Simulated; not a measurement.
The rutherfordium ion Rf+, 103 electrons, occupied as [Rn] 5f14 6d1 7s1 7p1 (not the ground configuration).

Calculated with a radial shooting solver on a logarithmic mesh with Libxc functionals: scalar-relativistic Kohn-Sham, PBE, spin-polarised, spherical densities, finite nucleus; open shells are filled with parallel spins first (spin-orbit coupling, left out, can overturn this in heavy ions); Fermi nuclear charge, rms radius 5.95 fm (estimated from 0.836 A^(1/3) + 0.57 fm).

Energy parts (Ry):
part                        energy
total                  -76920.9921
kinetic                 96204.1807
electron-nucleus      -199928.5027
Hartree                 27987.9732
exchange-correlation    -1184.6433

Orbitals (lengths in bohr, moments of r in powers of bohr):
orbital  occ.  eigenvalue (Ry)      <r>      <r^2>   <1/r>
1s up       1        -11587.46  0.01124  0.0001812   156.3
1s down     1        -11587.46  0.01124  0.0001812   156.3
2s up       1        -2277.671  0.04712   0.002660   36.93
2s down     1        -2277.669  0.04712   0.002660   36.93
2p up       3        -1794.999  0.04576   0.002577   28.35
2p down     3        -1794.997  0.04576   0.002577   28.35
3s up       1        -597.4157   0.1222    0.01713   13.40
3s down     1        -597.4151   0.1222    0.01713   13.40
3p up       3        -466.9716   0.1295    0.01949   11.05
3p down     3        -466.9710   0.1295    0.01949   11.05
3d up       5        -374.8075   0.1187    0.01645   10.07
3d down     5        -374.8064   0.1187    0.01645   10.07
4s up       1        -163.3381   0.2615    0.07716   5.874
4s down     1        -163.3365   0.2615    0.07716   5.874
4p up       3        -120.9662   0.2876    0.09385   4.963
4p down     3        -120.9644   0.2876    0.09384   4.963
4d up       5        -85.83469   0.2969     0.1013   4.467
4d down     5        -85.83269   0.2969     0.1012   4.467
4f up       7        -51.24064   0.2850    0.09405   4.123
4f down     7        -51.23888   0.2850    0.09405   4.123
5s up       1        -39.23309   0.5253     0.3085   2.743
5s down     1        -39.22982   0.5253     0.3085   2.743
5p up       3        -25.47859   0.5998     0.4037   2.302
5p down     3        -25.47587   0.5998     0.4037   2.302
5d up       5        -13.20720   0.6882     0.5375   1.942
5d down     5        -13.20382   0.6880     0.5373   1.942
5f up       7         -2.04000   0.9411      1.067   1.406
5f down     7         -2.02616   0.9356      1.051   1.411
6s up       1         -6.43037    1.141      1.455   1.171
6s down     1         -6.40832    1.139      1.448   1.174
6p up       3         -3.21549    1.454      2.382  0.8902
6p down     3         -3.16753    1.443      2.344  0.8971
6d up       1         -0.83413    2.392      6.682  0.5315
6d down     0         -0.72522    2.314      6.225  0.5492
7s up       1         -1.04903    2.968      9.850  0.4214
7s down     0         -0.91167    2.914      9.487  0.4298
7p up       1         -0.56508    4.070      18.58  0.3047

The highest occupied level is 7p up at -7.688 eV. The configuration is held as typed, so some empty levels lie below it. Spin moment in Bohr magnetons: 3. The density falls to 0.001 e/bohr^3 at r = 4.87 bohr. The spin density at the nucleus is 604.6 e/bohr^3 (1s 1.5, 2s -0.2, 3s 0.9, 4s 0.4, 5s 1.4, 6s -30.1, 7s 630.7). Summed over all electrons, <r^2> = 78.82 bohr^2, which gives a Langevin (diamagnetic) susceptibility term of -62.4 x 10^-6 cm^3/mol. The electron density at the nucleus is 1.951e+07 e/bohr^3 (large components only).

Time and hardware: the run behind this needed 0.38 s of wall time on one thread (processor not recorded).
